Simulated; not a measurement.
Reactions of `[SiH3][GeH]1[CH2][NH]1`.

Isolated molecules relaxed with PBE0-D4/def2-TZVP; ΔE leaves out vibrations. CCSD(T)/CBS adds triple-zeta CCSD(T) − MP2 to the extrapolated MP2 energy (def2 sets, frozen cores). This one scheme is used for every species. DFT in def2-TZVPP. For Ge, Mg, Se outer-core shells are correlated without core-valence functions, which leaves a few kJ/mol of doubt a bond. Scalar relativity is left out up to krypton. One conformer a species, not always the lowest.

| reaction | CCSD(T)/CBS(def2) (kcal/mol) |
| --- | --- |
| `[SiH3][GeH]1[CH2][NH]1` + `CNCS` → `CNCS[SiH3]` + `[CH2]1[NH][GeH2]1` | ? |
| `[SiH3][GeH]1[CH2][NH]1` + `NBO` → `OBN[SiH3]` + `[CH2]1[NH][GeH2]1` | -3.9 |
| `[SiH3][GeH]1[CH2][NH]1` + `[CH2]1[NH][AlH]1` → `[SiH3][N]1[CH2][AlH]1` + `[CH2]1[NH][GeH2]1` | ? |
| `[SiH3][GeH]1[CH2][NH]1` + `BNC=C` → `BN([SiH3])C=C` + `[CH2]1[NH][GeH2]1` | -0.7 |
| `[SiH3][GeH]1[CH2][NH]1` + `C[S][Mg][OH]` → `C[S][Mg][O][SiH3]` + `[CH2]1[NH][GeH2]1` | -22.4 |
| `[SiH3][GeH]1[CH2][NH]1` + `O[SiH2][SeH]` → `O[SiH2][Se][SiH3]` + `[CH2]1[NH][GeH2]1` | -9.1 |

Q: Fill in the missing values. (Best estimate.)

A: The calculation gave: `[SiH3][GeH]1[CH2][NH]1` + `CNCS` → `CNCS[SiH3]` + `[CH2]1[NH][GeH2]1`: -8.8 kcal/mol; `[SiH3][GeH]1[CH2][NH]1` + `[CH2]1[NH][AlH]1` → `[SiH3][N]1[CH2][AlH]1` + `[CH2]1[NH][GeH2]1`: -9.7 kcal/mol.

Largest T1 diagnostic: 0.015, for `[CH2]1[NH][AlH]1`.

Wall-clock times of runs on species here (7 to 14 atoms): PBE0-D4/def2-TZVPP single point (14 runs), 1.3 to 6 s each on 2 to 4 threads, plus one NVIDIA H100 GPU for one of the runs; PBE0-D4/def2-TZVP vibrational analysis (11 runs), 42 s to 3.4 min each on 2 to 4 threads, plus one NVIDIA H100 GPU for 2 of the runs. They ran on various AMD EPYC, Arm Neoverse and Intel Xeon processors (where recorded). Some hosts and some GPUs were shared, and the program was a development build.
